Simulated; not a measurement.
GeH3(NHEt) (C2H9GeN), 13 atoms. Hardware: 4 threads of Intel Xeon 6975P-C on a shared host.

The 6-31G sets use Cartesian d functions.

How many basis functions does each of these runs have, and roughly what does it cost? PBE0-D4/def2-SVP, charge 0 singlet, energy, from earlier orbitals; revPBE-D4/def2-TZVP, charge 0 singlet, energy, from earlier orbitals; HF/6-31G, charge 0 singlet, energy; PBE-D4/def2-TZVPD, charge 0 singlet, energy, from earlier orbitals; PBE-D4/def2-SVP, charge 0 singlet, energy, from earlier orbitals; PBE0-D4/def2-TZVP, charge 0 singlet, energy and forces, from earlier orbitals; PBE0-D4/def2-SVP, charge 0 singlet, energy with a search over starts; r2SCAN-D4/def2-SVP, charge 0 singlet, relaxation, 15 steps; B3LYP-D4/6-31G, charge 0 singlet, energy; LDA (SPW92)/def2-TZVP, charge 0 singlet, energy, from earlier orbitals; PBE0-D4/def2-TZVPD, charge 0 singlet, energy, from earlier orbitals; PBE0-D4/def2-SVP, charge 1 doublet at the geometry of the charge 0 singlet, energy with a search over starts.

Other jobs shared the machine, so times can vary by a factor of up to 3. A dash marks memory too small to be measured apart from the calling script's.

| run | functions | fitting or Cholesky vectors | wall time | peak host memory (GiB) |
| --- | --- | --- | --- | --- |
| HF/6-31G, charge 0 singlet, energy | 74 | 925 | 0.3 s | – |
| PBE-D4/def2-SVP, charge 0 singlet, energy, from earlier orbitals | 119 | 1361 | 0.6 s | – |
| B3LYP-D4/6-31G, charge 0 singlet, energy | 74 | 925 | 0.65 s | – |
| PBE0-D4/def2-SVP, charge 0 singlet, energy, from earlier orbitals | 119 | 1400 | 0.7 s | – |
| LDA (SPW92)/def2-TZVP, charge 0 singlet, energy, from earlier orbitals | 195 | 1269 | 0.7 s | – |
| revPBE-D4/def2-TZVP, charge 0 singlet, energy, from earlier orbitals | 195 | 1269 | 0.85 s | – |
| PBE0-D4/def2-SVP, charge 0 singlet, energy with a search over starts | 119 | 1400 | 1.1 s | – |
| PBE-D4/def2-TZVPD, charge 0 singlet, energy, from earlier orbitals | 246 | 1359 | 1.4 s | – |
| PBE0-D4/def2-SVP, charge 1 doublet at the geometry of the charge 0 singlet, energy with a search over starts | 119 | 1218 | 1.6 s | – |
| PBE0-D4/def2-TZVPD, charge 0 singlet, energy, from earlier orbitals | 246 | 1412 | 1.9 s | 0.68 |
| PBE0-D4/def2-TZVP, charge 0 singlet, energy and forces, from earlier orbitals | 195 | 1312 | 1.9 s | – |
| r2SCAN-D4/def2-SVP, charge 0 singlet, relaxation, 15 steps | 119 | 1361 | 12 s | – |
